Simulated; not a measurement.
Values are calculated unless marked as measured or tabulated.
Neutral darmstadtium, configuration [Rn] 5f14 6d9 7s1 (a chosen configuration; the ground configuration is not known). Code: a radial shooting solver on a logarithmic mesh with Libxc functionals. Model: Dirac Kohn-Sham, BLYP, spin-unpolarised, spherical densities, finite nucleus; open shells are shared between the two j in proportion to 2j + 1; Fermi nuclear charge, rms radius 6.05 fm (estimated from 0.836 A^(1/3) + 0.57 fm).

Spin-orbit splittings of the eigenvalues, e(l+1/2) - e(l-1/2), with zeta = 2 splitting/(2l+1) and mean radii in bohr:

| shell | occ. | splitting (eV) | zeta (eV) | <r> j=l-1/2 | <r> j=l+1/2 |
|---|---|---|---|---|---|
| 2p | 6 | 9786 | 6524 | 0.03253 | 0.04556 |
| 3p | 6 | ? | ? | 0.1021 | 0.1253 |
| 3d | 10 | 411.9 | 164.8 | 0.1069 | 0.1133 |
| 4p | 6 | 665.8 | 443.9 | 0.2324 | 0.2750 |
| 4d | 10 | 109.7 | 43.86 | 0.2666 | 0.2781 |
| 4f | 14 | 32.00 | 9.144 | 0.2577 | 0.2631 |
| 5p | 6 | 187.6 | 125.1 | 0.4790 | 0.5640 |
| 5d | 10 | 26.84 | 10.73 | 0.5996 | 0.6257 |
| 5f | 14 | 5.358 | 1.531 | 0.7450 | 0.7637 |
| 6p | 6 | 36.53 | 24.35 | 1.052 | 1.298 |
| 6d | 9 | 2.405 | 0.9618 | 1.842 | 2.040 |

Estimate the 3p splitting.

Answer. 2355 eV (zeta = 1570 eV).

The calculation behind this took 0.22 s of wall time on one thread (processor not recorded).
